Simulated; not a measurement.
Species: Cs4+. Configuration: [Kr] 4d10 5s2 5p3.

Calculated with a radial shooting solver on a logarithmic mesh with Libxc functionals: Dirac Kohn-Sham, OLYP, spin-unpolarised, spherical densities, finite nucleus; open shells fill j = l - 1/2 first; Fermi nuclear charge, rms radius 4.8041 fm.

Energy parts (eV):
total: -211951.68
kinetic: 225703.24
electron-nucleus: -513173.44
Hartree: 80808.05
exchange-correlation: -5289.53

Orbitals (lengths in bohr, moments of r in powers of bohr; r(max) is where P^2 peaks):
orbital,occ.,eigenvalue (eV),<r>,r(max),small-component weight
1s1/2,2,-35810.01,0.02611,0.01678,4.12e-02
2s1/2,2,-5656.875,0.1117,0.09503,8.86e-03
2p1/2,2,-5325.248,0.09403,0.07270,8.90e-03
2p3/2,4,-4973.052,0.09991,0.07768,8.41e-03
3s1/2,2,-1211.524,0.2986,0.2727,2.67e-03
3p1/2,2,-1072.974,0.2885,0.2592,2.61e-03
3p3/2,4,-1005.378,0.3003,0.2701,2.48e-03
3d3/2,4,-762.1378,0.2710,0.2183,2.36e-03
3d5/2,6,-747.7573,0.2747,0.2215,2.32e-03
4s1/2,2,-263.7923,0.6936,0.6424,7.91e-04
4p1/2,2,-213.9716,0.7189,0.6560,7.28e-04
4p3/2,4,-200.1307,0.7461,0.6802,6.86e-04
4d3/2,4,-118.9818,0.8240,0.7146,5.48e-04
4d5/2,6,-116.6626,0.8339,0.7227,5.37e-04
5s1/2,2,-65.7584,1.637,1.503,1.79e-04
5p1/2,2,-52.1750,1.811,1.642,1.47e-04
5p3/2,1,-50.0019,1.875,1.700,1.39e-04
4f5/2,0,-30.8679,1.365,0.8793,2.24e-04
4f7/2,0,-30.7045,1.374,0.8855,2.21e-04
6s1/2,0,-27.2942,3.419,3.337,5.31e-05

The highest occupied level is 5p3/2 at -50.002 eV. The density falls to 0.001 e/bohr^3 at r = 3.41 bohr.

The calculation behind this took 0.31 s on one thread (processor not recorded).
